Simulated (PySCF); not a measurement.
Two-component Hartree-Fock for Rn⁶⁺ (radon, charge +6)

Start: [Xe] 4f14 5d10 6s2. Calculated with PySCF 2.14 in x2c-TZVPPall-2c with one added diffuse shell each of s, p, d, f type (12s12p10d4f, 126 functions): generalised Hartree-Fock with the X2C-1e Hamiltonian and a Gaussian nucleus; spin-orbit coupling (SO) screened by Boettger's factors.

| spinor shell | electrons | ε, screened SO (eV) | weight of nominal j (screened SO) | rms radius, screened SO (bohr) |
| --- | --- | --- | --- | --- |
| 1s1/2 | 2 | -99003.4 | 1.000 | 0.0169 |
| 2s1/2 | 2 | -18247.1 | 1.000 | 0.0683 |
| 2p1/2 | 2 | -17532.5 | 1.000 | 0.0575 |
| 2p3/2 | 4 | -14777.9 | 1.000 | 0.0663 |
| 3s1/2 | 2 | -4605.3 | 1.000 | 0.174 |
| 3p1/2 | 2 | -4282.4 | 1.000 | 0.166 |
| 3p3/2 | 4 | -3651.4 | 1.000 | 0.183 |
| 3d3/2 | 4 | -3133.5 | 1.000 | 0.160 |
| 3d5/2 | 6 | -3001.7 | 1.000 | 0.165 |
| 4s1/2 | 2 | -1193.6 | 1.000 | 0.379 |
| 4p1/2 | 2 | -1050.1 | 1.000 | 0.381 |
| 4p3/2 | 4 | -889.35 | 1.000 | 0.416 |
| 4d3/2 | 4 | -657.37 | 1.000 | 0.420 |
| 4d5/2 | 6 | -626.59 | 1.000 | 0.431 |
| 4f5/2 | 6 | -320.92 | 1.000 | 0.439 |
| 4f7/2 | 8 | -313.85 | 1.000 | 0.443 |
| 5s1/2 | 2 | -298.61 | 1.000 | 0.820 |
| 5p1/2 | 2 | -243.93 | 1.000 | 0.872 |
| 5p3/2 | 4 | -210.41 | 1.000 | 0.948 |
| 5d3/2 | 4 | -128.93 | 1.000 | 1.10 |
| 6s1/2 | 2 | -88.631 | 1.000 | 1.80 |

Question: Where does 5d5/2 lie, and what is the 5d spin-orbit splitting (screened SO)?

Answer: At -124.04 eV, 4.887 eV above 5d3/2.

```tsv
quantity	screened SO
E (hartree)	-23581.82314
M_J	0
⟨J²⟩	0.000
⟨L²⟩	0.232
⟨S²⟩	0.232
```

Breit and QED terms are absent; they matter most for the inner s and p1/2 levels.

Densities and radii are taken from the X2C orbitals without a picture-change correction, which distorts them close to the nucleus.

Time and hardware: the PySCF run behind this took 2.6 s (wall time) on 4 threads of Arm Neoverse V2. The host was shared, so the time is rough. Work shared with other runs, such as the integrals, isn't counted.
